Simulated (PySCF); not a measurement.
Orbital gap (eV) of eight compounds of closed-shell metals: PBE beside B3LYP, computed with PySCF for isolated molecules in the bases named; differences from unrounded values. The eight are the first of their class met in an unordered collection, after screening for sound electronic states; none was chosen by its value. Each molecule has one DFT geometry for both levels.

```tsv
molecule	basis	B3LYP	PBE	difference
Zn(Br)(NMe2) (C2H6BrNZn), SMILES C[N](C)[Zn][Br]	def2-TZVP	4.57	2.96	-1.61
Al(Cl)2(Me)(NH3) (CH6AlCl2N), SMILES N.[CH3][Al]([Cl])[Cl] (of its parts, which are bonded in the computed structure), neutral, multiplicity 1	def2-TZVP	7.03	5.50	-1.53
Zn(Br)(SeH) (BrHSeZn), SMILES [SeH][Zn][Br]	def2-TZVPD	5.22	3.81	-1.41
Al(Cl)(F)(NHMe) (CH₄AlClFN), SMILES C[NH][Al]([F])[Cl]	def2-TZVP	6.12	4.44	-1.69
AlCl2HSe, SMILES [Cl][Al]([SeH])[Cl]	def2-TZVP	6.11	4.65	-1.46
Al(Cl)2(OH)(NH3) (AlCl2H4NO), SMILES N.[OH][Al]([Cl])[Cl] (of its parts, which are bonded in the computed structure), neutral, multiplicity 1	def2-TZVP	7.25	5.56	-1.69
Al(F)(OH)2(OH2) (AlFH4O3), SMILES O.[OH][Al]([OH])[F] (of its parts, which are bonded in the computed structure), neutral, multiplicity 1	def2-TZVP	7.69	5.72	-1.97
Zn(Br)(SiH3) (BrH3SiZn), SMILES [SiH3][Zn][Br]	def2-TZVPD	6.56	5.11	-1.45
```

PBE lies below B3LYP in 8 and above it in 0 of the eight; the mean signed difference is -1.60 and the largest -1.97 eV.
